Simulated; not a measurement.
Fe, configuration [Ar] 3d6 4s2. Calculated with a radial shooting solver on a logarithmic mesh with Libxc functionals: Dirac Kohn-Sham, PBE, spin-unpolarised, spherical densities, finite nucleus; open shells fill j = l - 1/2 first; Fermi nuclear charge, rms radius 3.7377 fm.

Normalised radial functions P(r) = r R(r) (large component), r in bohr:

r	3d5/2
0.003808	0.0000
0.004363	0.0000
0.004998	0.0000
0.005726	0.0000
0.006561	0.0000
0.007516	0.0001
0.008611	0.0001
0.009866	0.0001
0.0113	0.0002
0.01295	0.0003
0.01484	0.0004
0.017	0.0007
0.01947	0.0010
0.02231	0.0014
0.02556	0.0021
0.02929	0.0030
0.03355	0.0044
0.03844	0.0063
0.04404	0.0090
0.05045	0.0129
0.05781	0.0183
0.06623	0.0258
0.07587	0.0360
0.08693	0.0498
0.09959	0.0683
0.1141	0.0925
0.1307	0.1237
0.1498	0.1633
0.1716	0.2122
0.1966	0.2712
0.2252	0.3404
0.258	0.4190
0.2956	0.5050
0.3387	0.5950
0.388	0.6844
0.4446	0.7676
0.5093	0.8386
0.5835	0.8904
0.6685	0.9173
0.7659	0.9166
0.8775	0.8885
1.005	0.8360
1.152	0.7644
1.32	0.6798
1.512	0.5884
1.732	0.4959
1.984	0.4068
2.274	0.3246
2.605	0.2511
2.984	0.1873
3.419	0.1340
3.917	0.0914
4.488	0.0590
5.141	0.0358
5.89	0.0203
6.749	0.0106
7.732	0.0050
8.858	0.0021
10.15	0.0008

3d5/2: eigenvalue -7.415 eV, 0 radial nodes, <r> = 1.14 bohr, 90 % of the charge inside 2.03 bohr.

Run time: the calculation behind this took 0.09 s of wall time on one thread (processor not recorded).
